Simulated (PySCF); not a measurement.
These are TPSSh-D3(BJ)/def2-TZVP // PBE-D3(BJ)/def2-SVP (PySCF) values and carry that method's errors. Isolated molecules, 0 K electronic values unless said otherwise. One relaxed conformer stands for a flexible species; it need not be the lowest. 

Reference species: [Co(formamidinato)2] (quartet; the order of the spin states depends on the level) (neutral, multiplicity 4).

The coordination number is 6, the charge on the central atom (meta-Löwdin) is 1.06 e and the spin population on the central atom (Mulliken) is 2.73. The mean distance from the central atom to its bonded neighbours is 2.167 Å.

Changed species: [Mn(formamidinato)2] (excited quartet) (M = Mn, multiplicity 4; the reference has M = Co, multiplicity 4).

Problem. What does the change do to the coordination number, charge on the central atom (meta-Löwdin), spin population on the central atom (Mulliken) and mean distance from the central atom to its bonded neighbours?

Solution. the coordination number hardly moves; the charge on the central atom (meta-Löwdin) falls by 0.16 e, to 0.90 e; the spin population on the central atom (Mulliken) rises by 0.41, to 3.14; the mean distance from the central atom to its bonded neighbours falls by 0.037 Å, to 2.130 Å.
